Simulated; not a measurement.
All-electron atom: the magnesium ion Mg+ in [Ne] 3s0.5 3p0.5 (fractional occupations, a model configuration).

All-electron calculation, non-relativistic Kohn-Sham, SCAN, spin-polarised, spherical densities, point nucleus; open shells are filled with parallel spins first; meta-GGA in the generalised Kohn-Sham scheme. Program: a radial shooting solver on a logarithmic mesh with Libxc functionals.

Energy parts (eV):
part                      energy
total                  -5434.586
kinetic                 5425.583
electron-nucleus      -12916.922
Hartree                 2499.003
exchange-correlation    -442.251

Orbitals (lengths in bohr, moments of r in powers of bohr; <r^-3> diverges for s and p1/2):
\begin{tabular}{lrrr}
orbital & occ. & eigenvalue (eV) & <r^-3> \\ \hline
1s up & 1 & -1276.391 & - \\
1s down & 1 & -1276.314 & - \\
2s up & 1 & -92.6557 & - \\
2s down & 1 & -92.6013 & - \\
2p up & 3 & -58.0575 & 25.52 \\
2p down & 3 & -57.9362 & 25.54 \\
3s up & 0.5 & -12.3590 & - \\
3p up & 0.5 & -7.7669 & 1.165 \\
\end{tabular}

The highest occupied level is 3p up at -7.767 eV. Spin moment in Bohr magnetons: 1.

Timing: the run behind this took 0.18 s of wall time on one thread (processor not recorded).
